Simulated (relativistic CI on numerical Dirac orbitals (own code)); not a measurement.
**Calculated levels, Hg XIX**

Calculated at this level of theory: Dirac-Coulomb-Breit CI, separate exchange-only KLI orbitals for each configuration, QED by a radiative potential, unscaled Slater integrals (own radial code, finite nucleus).

CI space (outside the closed core [Kr] 4d10): 4f14 5s2, 4f14 5s 5p, 4f13 5s2 5p, 4f14 5s 5d, 4f14 5s 5f, 4f13 5s2 5d, 4f14 5p 5d, 4f14 5s 5g, 4f14 5p 6s, 4f14 5s 6s, 4f13 5s2 6s, 4f13 5s2 5f, 4f14 5s 6p, 4f13 5s2 6p, 4f14 5p 5g, 4f14 5d 5f, 4f14 5p2, 4f13 5p3, 4f13 5p2 5d, 4f14 5d2, 4f13 5p 5d2, 4f13 5d3, 4f14 5f2, 4f13 5p 5f2, 4f13 5d 5f2, 4f14 5p 5f, 4f13 5p2 5f, 4f13 5p 5d 5f, 4f14 5g2, 4f13 5p 5g2, 4f13 5d 5g2, 4f14 5d 6s, 4f13 5p 5d 6s, 4f13 5d2 6s. Double excitations out of closed p, d and f shells are left out; levels of such configurations are missing from the list, as are those of other unlisted configurations, and high levels can miss mixing partners. Some configurations lack a partner that the ground configuration has and come out too high, among them 4f13 5s2 6s, 4f13 5s2 6p, 4f13 5s2 5f.

```tsv
No.	Configuration	Term	J	E (eV)	%	Lifetime (s)	jj configuration (%)
1	4f14 5s2	1S	0	0.000	99		closed (99)
2	4f14 5s 5p	3P°	0	37.964	100		5s 5p1/2 (100)
3	4f14 5s 5p	3P°	1	41.050	82	2.00e-10	5s 5p1/2 (96)
4	4f13 5s2 5p	3D	3	54.840	61		4f7/2^7 5p1/2 (99)
5	4f13 5s2 5p	3G	4	55.307	45	8.71e+00	4f7/2^7 5p1/2 (99)
6	4f13 5s2 5p	3G	3	59.043	77	2.18e-03	4f5/2^5 4f7/2^8 5p1/2 (99)
7	4f13 5s2 5p	3F	2	60.064	40	1.50e-06	4f5/2^5 4f7/2^8 5p1/2 (99)
8	4f14 5s 5p	3P°	2	63.874	100	5.84e-06	5s 5p3/2 (100)
9	4f14 5s 5p	1P°	1	72.441	81	7.11e-12	5s 5p3/2 (96)
10	4f13 5s2 5p	3G	5	80.465	99	1.19e-05	4f7/2^7 5p3/2 (99)
11	4f13 5s2 5p	3D	2	80.898	52	7.44e-07	4f7/2^7 5p3/2 (94)
12	4f13 5s2 5p	1F	3	81.852	44	1.80e-06	4f7/2^7 5p3/2 (98)
13	4f13 5s2 5p	3F	4	82.805	71	1.05e-05	4f7/2^7 5p3/2 (99)
14	4f13 5s2 5p	3D	1	83.635	99	6.06e-08	4f5/2^5 4f7/2^8 5p3/2 (99)
15	4f13 5s2 5p	3G	4	85.172	53	1.12e-05	4f5/2^5 4f7/2^8 5p3/2 (99)
16	4f13 5s2 5p	3F	2	86.194	60	1.37e-07	4f5/2^5 4f7/2^8 5p3/2 (94)
17	4f13 5s2 5p	3F	3	86.785	49	6.59e-06	4f5/2^5 4f7/2^8 5p3/2 (99)
18	4f14 5p2	3P	0	88.341	74	1.94e-11	5p1/2^2 (99)
19	4f14 5p2	3P	1	110.938	100	8.50e-12	5p1/2 5p3/2 (100)
20	4f14 5p2	1D	2	111.497	62	1.60e-11	5p1/2 5p3/2 (95)
21	4f14 5p2	3P	2	134.393	50	6.34e-12	5p3/2^2 (64)
22	4f14 5s 5d	3D	1	135.656	100	3.73e-12	5s 5d3/2 (100)
23	4f14 5s 5d	3D	2	137.512	84	4.71e-12	5s 5d3/2 (49)
24	4f14 5s 5d	3D	3	140.192	100	6.36e-12	5s 5d5/2 (100)
25	4f14 5p2	1S	0	142.549	73	5.80e-12	5p3/2^2 (98)
26	4f14 5s 5d	1D	2	147.691	72	3.35e-12	5s 5d5/2 (60)
27	4f13 5s2 5d	3P°	2	151.581	76	3.73e-12	4f7/2^7 5d3/2 (94)
28	4f13 5s2 5d	3H°	5	152.797	53	3.65e-12	4f7/2^7 5d3/2 (98)
29	4f13 5s2 5d	3D°	3	153.801	44	3.60e-12	4f7/2^7 5d3/2 (98)
30	4f13 5s2 5d	3G°	4	154.303	41	3.60e-12	4f7/2^7 5d3/2 (96)
31	4f13 5s2 5d	3P°	1	156.120	73	4.57e-12	4f5/2^5 4f7/2^8 5d3/2 (50)
32	4f13 5s2 5d	3H°	4	156.765	81	3.69e-12	4f5/2^5 4f7/2^8 5d3/2 (92)
33	4f13 5s2 5d	3H°	6	156.983	99	6.11e-12	4f7/2^7 5d5/2 (99)
34	4f13 5s2 5d	3F°	2	157.360	39	5.02e-12	4f7/2^7 5d5/2 (67)
35	4f13 5s2 5d	1D°	2	157.735	77	4.15e-12	4f5/2^5 4f7/2^8 5d3/2 (72)
36	4f13 5s2 5d	3G°	3	158.532	44	4.68e-12	4f7/2^7 5d5/2 (57)
37	4f13 5s2 5d	3F°	4	158.785	55	5.93e-12	4f7/2^7 5d5/2 (95)
38	4f13 5s2 5d	3G°	5	159.054	78	6.02e-12	4f7/2^7 5d5/2 (96)
39	4f13 5s2 5d	1F°	3	159.085	64	4.31e-12	4f5/2^5 4f7/2^8 5d3/2 (59)
40	4f13 5s2 5d	3P°	0	159.558	99	6.22e-12	4f5/2^5 4f7/2^8 5d5/2 (99)
41	4f13 5s2 5d	1P°	1	160.337	47	2.25e-12	4f5/2^5 4f7/2^8 5d3/2 (43)
42	4f13 5s2 5d	3H°	5	161.644	45	6.11e-12	4f5/2^5 4f7/2^8 5d5/2 (97)
43	4f13 5s2 5d	1P°	1	161.823	52	2.38e-12	4f5/2^5 4f7/2^8 5d5/2 (59)
44	4f13 5s2 5d	3D°	2	162.160	48	6.05e-12	4f5/2^5 4f7/2^8 5d5/2 (98)
45	4f13 5s2 5d	3F°	3	162.969	44	6.07e-12	4f5/2^5 4f7/2^8 5d5/2 (98)
46	4f13 5s2 5d	3G°	4	163.246	54	6.00e-12	4f5/2^5 4f7/2^8 5d5/2 (98)
47	4f13 5p3(2P°)	3G	5	172.060	49		4f7/2^7 5p3/2 (98)
48	4f13 5p3(2P°)	3D	2	172.612	34		4f7/2^7 5p3/2 (93)
49	4f13 5p3(4S°)	3F	3	173.196	39		4f7/2^7 5p3/2 (97)
50	4f13 5p3(2P°)	3F	4	174.193	48		4f7/2^7 5p3/2 (97)
51	4f13 5p3(2P°)	3D	1	175.762	57		4f5/2^5 4f7/2^8 5p3/2 (98)
52	4f14 5p 5d	3F°	2	176.287	77	3.28e-11	5p1/2 5d3/2 (99)
53	4f13 5p3(2P°)	3G	4	177.220	25		4f5/2^5 4f7/2^8 5p3/2 (98)
54	4f13 5p3(2P°)	3F	2	177.999	53		4f5/2^5 4f7/2^8 5p3/2 (92)
55	4f13 5p3(2P°)	3F	3	178.602	33		4f5/2^5 4f7/2^8 5p3/2 (97)
56	4f14 5p 5d	3D°	1	183.686	56	2.91e-12	5p1/2 5d3/2 (98)
57	4f14 5p 5d	3F°	3	184.377	64	1.15e-11	5p1/2 5d5/2 (94)
58	4f14 5p 5d	3P°	2	184.907	46	6.23e-12	5p1/2 5d5/2 (99)
59	4f13 5p3(4S°)	5F	5	195.246	55		4f7/2^7 5p1/2 5p3/2^2 (99)
60	4f13 5p3(2D°)	3F	4	195.740	40		4f7/2^7 5p1/2 5p3/2^2 (98)
61	4f13 5p3(4S°)	3F	2	196.224	56		4f7/2^7 5p1/2 5p3/2^2 (98)
62	4f13 5p3(4S°)	3F	3	196.400	40		4f7/2^7 5p1/2 5p3/2^2 (96)
63	4f13 5p3(2D°)	3G	5	198.271	72		4f7/2^7 5p1/2 5p3/2^2 (99)
64	4f13 5p3(2D°)	3F	4	198.343	58		4f7/2^7 5p1/2 5p3/2^2 (93)
65	4f13 5p3(2D°)	3H	6	198.459	100		4f7/2^7 5p1/2 5p3/2^2 (100)
66	4f13 5p3(2D°)	1P	1	198.668	67		4f7/2^7 5p1/2 5p3/2^2 (98)
67	4f13 5p3(2D°)	3D	3	198.811	36		4f7/2^7 5p1/2 5p3/2^2 (88)
68	4f13 5p3(2D°)	3P	2	199.111	36		4f7/2^7 5p1/2 5p3/2^2 (68)
69	4f13 5p3(4S°)	5F	1	199.404	57		4f5/2^5 4f7/2^8 5p1/2 5p3/2^2 (97)
70	4f13 5p3(2D°)	1D	2	199.460	47		4f5/2^5 4f7/2^8 5p1/2 5p3/2^2 (69)
```

Energies count from the lowest computed level; ° marks odd parity; lifetimes are radiative, by E1, M1, E2, M2, E3 decay to levels of this space only; some are left blank where a channel outside the calculation adds to the decay or the decay crosses a small, uncertain gap. Percentages are summed over parent terms; the parents shown are those of the largest component, closed shells are left out there. Filled j subshells are mostly left out of the jj labels.

The mean weight of the leading LS term, summed over parents, in these 70 levels is 63 %, and that of the leading jj configuration (from the same eigenvectors) 91 %, so jj coupling describes them better and the LS labels are nominal.

At this charge transitions that keep the count of f electrons are usually good to a few per cent. Levels that differ in their count of f electrons can be misplaced by several ten thousand cm⁻¹, since the correlation energy of f electrons is missing or only estimated; rates across such gaps can be off by orders of magnitude.

LS names give the leading component of a level, which can be under half, so a name can repeat, a term be missing and a line seem to break the LS rules.

Time and hardware: the run behind this took 8 s of wall time on one thread of Intel Xeon 6975P-C (Granite Rapids). The host was shared, so the time is rough.
